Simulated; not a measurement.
Charge is removed step by step from the 7s down level of the protactinium ion Pa+, starting from [Rn] 5f2 7s(up 1, down 1). Method: scalar-relativistic Kohn-Sham, PBE, spin-polarised, spherical densities, finite nucleus; open shells are filled with parallel spins first (spin-orbit coupling, left out, can overturn this in heavy ions); Fermi nuclear charge, rms radius 5.6995 fm; computed with a radial shooting solver on a logarithmic mesh with Libxc functionals.

removed (e)	E - E(0) (eV)	eigenvalue (eV)	E minus straight line (eV)
0	0.000	-9.608	0.000
0.25	2.560	-10.880	-0.486
0.5	5.440	-12.173	-0.651
0.75	8.647	-13.500	-0.489
1	12.182	-14.673	0.000

Removing the whole electron costs 12.182 eV by Delta-SCF, against 9.608 eV from minus the eigenvalue at the starting occupation. Slater's transition state (half an electron removed) gives 12.173 eV. Integrating minus the eigenvalue over the occupation (Janak's theorem) gives 12.179 eV. In this scalar-relativistic scheme the density is built from large components alone, so the theorem holds only approximately. The mean slope of the eigenvalue, de/dn, is 5.06 eV per electron.

Timing: 5 timed runs behind this needed 0.36 to 0.39 s of wall time each (median 0.36 s), on one thread (processor not recorded).
